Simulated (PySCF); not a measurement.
# Electronic structure of Rn³⁺ (radon, charge +3) at the r2SCAN level

Configuration: [Xe] 4f14 5d10 6s2 6p3, high-spin 4S determinant. Calculation: PySCF 2.14, in x2c-QZVPPall (16s10p9d6f1g, 142 functions); scalar relativity by spin-free X2C-1e.

- Total energy: -23560.68 hartree
- One-electron energy: -32035.34 hartree
- Hartree (Coulomb) energy: 8903.72 hartree
- Exchange-correlation energy: -429.06 hartree
- ⟨S²⟩: 3.7523
- ⟨L²⟩: 0.000
- Sum of ⟨r⟩: 43.46 bohr
- Sum of ⟨r²⟩: 48.39 bohr²
- Langevin diamagnetic susceptibility: -38.3 ×10⁻⁶ cm³/mol
- Time after the integrals: of the order of 16 core-seconds

```csv
shell,electrons,mean orbital energy (hartree),"rms radius, mean of both spins (bohr)"
1s α,1,-3612.84406,0.0169
1s β,1,-3612.83919,0.0169
2s α,1,-659.81271,0.0683
2s β,1,-659.81225,0.0683
2p α,3,-563.12166,0.0635
2p β,3,-563.11891,0.0635
3s α,1,-163.21606,0.174
3s β,1,-163.21461,0.174
3p α,3,-135.61197,0.178
3p β,3,-135.60985,0.178
3d α,5,-107.54328,0.163
3d β,5,-107.54110,0.163
4s α,1,-40.08363,0.379
4s β,1,-40.07935,0.379
4p α,3,-30.94663,0.405
4p β,3,-30.94231,0.405
4d α,5,-20.42598,0.428
4d β,5,-20.42102,0.428
4f α,7,-9.18856,0.443
4f β,7,-9.18296,0.443
5s α,1,-8.65868,0.817
5s β,1,-8.64593,0.817
5p α,3,-5.97456,0.922
5p β,3,-5.96592,0.922
5d α,5,-2.88032,1.14
5d β,5,-2.86330,1.14
6s α,1,-1.93504,1.88
6s β,1,-1.81282,1.88
6p α,3,-1.33267,2.26
```

Spin-orbit coupling, which splits the p, d and f shells strongly at this Z, is absent. Spin-orbit coupling is strong in this species (close to jj coupling), so the high-spin LS determinant is a model state, not a physical level.

Densities and radii are taken from the X2C orbitals without a picture-change correction, which distorts them close to the nucleus.
